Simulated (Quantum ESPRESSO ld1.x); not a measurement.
Input (ld1.x (Quantum ESPRESSO 7.5)):

```
 &input
    zed=94.0,
    iswitch=1,
    rel=2,
    dft='RXC-VWN',
    config='[Ar] 3d1',
    rel_dist='energy',
    lsmall=.true.,
    prefix='ld1',
    max_out_wfc=37,
    file_charge='ld1.rho',
 /
```

Standard output:

```
     Program LD1 v.7.5 starts

     --------------------------- All-electron run ----------------------------

     dirac relativistic calculation

     atomic number is 94.00
     dft =RXC-VWN   lsd =0 sic =0 latt =0  beta=0.20 tr2=1.0E-14
     Exchange-correlation= RXC-VWN
                           (   3   2   0   0   0   0   0)
     mesh =2145 r(mesh) = 100.35413 a.u. xmin = -8.00 dx = 0.00800
     1 Ry =  13.60569312 eV, c = 137.03599908

     n l j   nl                  e(Ry)          e(Ha)          e(eV)
     Spin orbit split results
     1 0 0.5 1S 1( 2.00)     -9379.0086     -4689.5043   -127607.9124
     2 0 0.5 2S 1( 2.00)     -2141.3260     -1070.6630    -29134.2239
     2 1 0.5 2P 1( 2.00)     -2086.7090     -1043.3545    -28391.1227
     2 1 1.5 2P 1( 4.00)     -1774.0367      -887.0184    -24136.9996
     3 0 0.5 3S 1( 2.00)      -836.1323      -418.0661    -11376.1595
     3 1 0.5 3P 1( 2.00)      -815.4187      -407.7094    -11094.3372
     3 1 1.5 3P 1( 4.00)      -732.4863      -366.2431     -9965.9835
     3 2 1.5 3D 1( 1.00)      -706.3124      -353.1562     -9609.8698
     3 2 2.5 3D 1( 0.00)      -688.5284      -344.2642     -9367.9056
     Averaged results
     1 0     1S 1( 2.00)     -9379.0086     -4689.5043   -127607.9124
     2 0     2S 1( 2.00)     -2141.3260     -1070.6630    -29134.2239
     2 1     2P 1( 6.00)     -1878.2608      -939.1304    -25555.0406
     3 0     3S 1( 2.00)      -836.1323      -418.0661    -11376.1595
     3 1     3P 1( 6.00)      -760.1304      -380.0652    -10342.1014
     3 2     3D 1( 1.00)      -695.6420      -347.8210     -9464.6913

     final scf error:  7.7E-16 reached in  13 iterations

     Etot =  -45586.897356 Ry,  -22793.448678 Ha, -620241.335855 eV

     Ekin =   59076.982746 Ry,   29538.491373 Ha,  803783.297881 eV
     Encl = -108713.535961 Ry,  -54356.767981 Ha,-1479123.008605 eV
     Eh   =    4403.057806 Ry,    2201.528903 Ha,   59906.653307 eV
     Exc  =    -353.401947 Ry,    -176.700973 Ha,   -4808.278439 eV

     normalization and overlap integrals

     s(1S/1S) =  1.000000  <r> =   0.0133  <r2> =    0.0002  r(max) =   0.0078
     s(1S/2S) = -0.000000
     s(1S/3S) = -0.000000
     s(2S/2S) =  1.000000  <r> =   0.0545  <r2> =    0.0036  r(max) =   0.0467
     s(2S/3S) = -0.000000
     s(2P/2P) =  1.000000  <r> =   0.0440  <r2> =    0.0025  r(max) =   0.0339
     s(2P/3P) =  0.000000
     s(2P/2P) =  1.000000  <r> =   0.0543  <r2> =    0.0036  r(max) =   0.0425
     s(2P/3P) =  0.000000
     s(3S/3S) =  1.000000  <r> =   0.1355  <r2> =    0.0211  r(max) =   0.1291
     s(3P/3P) =  1.000000  <r> =   0.1263  <r2> =    0.0187  r(max) =   0.1192
     s(3P/3P) =  1.000000  <r> =   0.1421  <r2> =    0.0234  r(max) =   0.1344
     s(3D/3D) =  1.000000  <r> =   0.1207  <r2> =    0.0169  r(max) =   0.1024
     s(3D/3D) =  1.000000  <r> =   0.1254  <r2> =    0.0181  r(max) =   0.1065

     ------------------------ End of All-electron run ------------------------
```

Run on one thread of a shared host, so times are rough (Intel(R) Xeon(R) Processor @ 2.60GHz): 0.57 s of CPU time, 0.82 s wall, 13 iterations on 2145 mesh points.
